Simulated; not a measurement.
Results of a calculation; reference values are marked as such.
The nobelium ion No3+, configuration [Rn] 5f13. Code: a radial shooting solver on a logarithmic mesh with Libxc functionals. Model: Dirac Kohn-Sham, PBEsol, spin-unpolarised, spherical densities, finite nucleus; open shells are shared between the two j in proportion to 2j + 1; Fermi nuclear charge, rms radius 5.9 fm (estimated from 0.836 A^(1/3) + 0.57 fm).

Radial electron density D(r) = 4 pi r^2 rho(r):

r (bohr),D(r) (e/bohr)
0.001457,62.33
0.001991,85.12
0.00272,111.6
0.003716,138.5
0.005076,160.1
0.006935,169.4
0.009474,163.3
0.01294,149.5
0.01768,148.1
0.02416,172.7
0.03274,200.2
0.04473,191.3
0.0611,165.8
0.08348,186.6
0.114,195.5
0.1558,141.7
0.2128,143.7
0.2908,136.7
0.3972,70.44
0.5427,55.28
0.7414,45.30
1.013,26.21
1.373,13.90
1.875,4.967
2.562,0.9019
3.5,0.06774
4.782,0.001569

D(r) has 5 maxima, at r = 0.00716, 0.0360, 0.102, 0.246, 0.543 bohr, and minima at 0.0156, 0.0631, 0.178, 0.521 bohr, inside which lie 2.14, 10.71, 30.36, 64.64 electrons.

Timing: the calculation behind this took 0.28 s of wall time on one thread of Arm Neoverse N1. The host was shared with other jobs, which can slow a run.
